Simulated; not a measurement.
Stepwise reaction of `CC1=CC(C)=[O+][B-](C)(C)O1` with hydrogen chloride, as a gas-phase model of exchange steps in deposition or etching. ΔE in kJ/mol.

Calculated with an electronic-structure code (gas phase, PBE0-D4/def2-TZVP geometries, no zero-point term in ΔE). CCSD(T)/CBS adds triple-zeta CCSD(T) − MP2 to the extrapolated MP2 energy (def2 sets, frozen cores). This one scheme is used for every species. DFT in def2-TZVPP. B3LYP here is the variant with VWN-RPA as its local correlation; programs differ in this.

```json
{"step": "1", "reaction": "`CC1=CC(C)=[O+][B-](C)(C)O1` + HCl → `CC1=CC(C)=[O+][B-](C)(Cl)O1` + CH₄", "PBE-D4": "-110.6", "B3LYP-D4": "-114.2", "ωB97M-V": "-112.5", "CCSD(T)/CBS": "-110.7"}
{"step": "2", "reaction": "`CC1=CC(C)=[O+][B-](C)(Cl)O1` + HCl → `CC1=CC(C)=[O+][B-](Cl)(Cl)O1` + CH₄", "PBE-D4": "-78.1", "B3LYP-D4": "-79.1", "ωB97M-V": "-77.3", "CCSD(T)/CBS": "-75.2"}
```

Q: By hand: ΔE of the 2 steps together at CCSD(T)/CBS.

A: (-110.7) + (-75.2) = -185.9 kJ/mol, or -93.0 kJ/mol a step.

In ΔE each step is higher than the one before. All are downhill at CCSD(T)/CBS. PBE-D4 differs from CCSD(T)/CBS by -2.9 to 0.1 kJ/mol a step. Only this route is followed, and other bonds may react first. Isolated molecules leave out the surface, adducts and barriers. Largest T1 diagnostic: 0.016.

Wall-clock times of runs on species here (2 to 23 atoms): PBE0-D4/def2-TZVP vibrational analysis (2 runs), 1.5 to 1.7 s each on 2 threads; PBE0-D4/def2-TZVP relaxation (5 runs), 0.65 to 36 s each on 2 to 5 threads, plus one NVIDIA H100 GPU for 3 of the runs. The processor was AMD EPYC 7R13 (where recorded). Some hosts and some GPUs were shared, so the times are rough. The program was a development build.
